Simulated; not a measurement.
RhPh(CO)4 (C₁₀H₅O₄Rh). Charge 0, multiplicity 1. Geometry r2SCAN-D4/def2-SVP, basis def2-TZVP.

```tsv
run	HOMO (eV)	LUMO (eV)
A	-9.04	1.16
B	-7.12	-1.06
C	-6.04	-2.25
D	-6.22	-2.07
E	-6.99	-1.17
```

In the def2 sets Rh takes a core potential; there is no spin–orbit coupling.

Problem. The runs used PBE, PBE0, r2SCAN, r2SCAN0, ωB97X-V. Estimate which is which.

Solution. A ωB97X-V (range-separated); B r2SCAN0 (25 % exact exchange); C PBE (0 % exact exchange); D r2SCAN (0 % exact exchange); E PBE0 (25 % exact exchange). Exact exchange lowers occupied and raises empty levels; among semilocal functionals meta-GGAs tend to open the gap a little, and such runs are hard to tell apart. The gap grows from 3.79 eV (PBE) to 10.20 eV (ωB97X-V). The restricted singlet is unstable towards broken spin symmetry in Hartree–Fock (as tested in another run); at ωB97X-V/def2-TZVP, r2SCAN0-D4/def2-TZVP, PBE-D4/def2-TZVP, r2SCAN-D4/def2-TZVP and others this wasn't settled.

Cost: 5 timed runs behind this (inputs of 20 atoms) took 9.5 to 55 s of wall time each (median 25 s), on 4 threads of Intel Xeon 6975P-C. The hosts were shared, and the program was a development build.
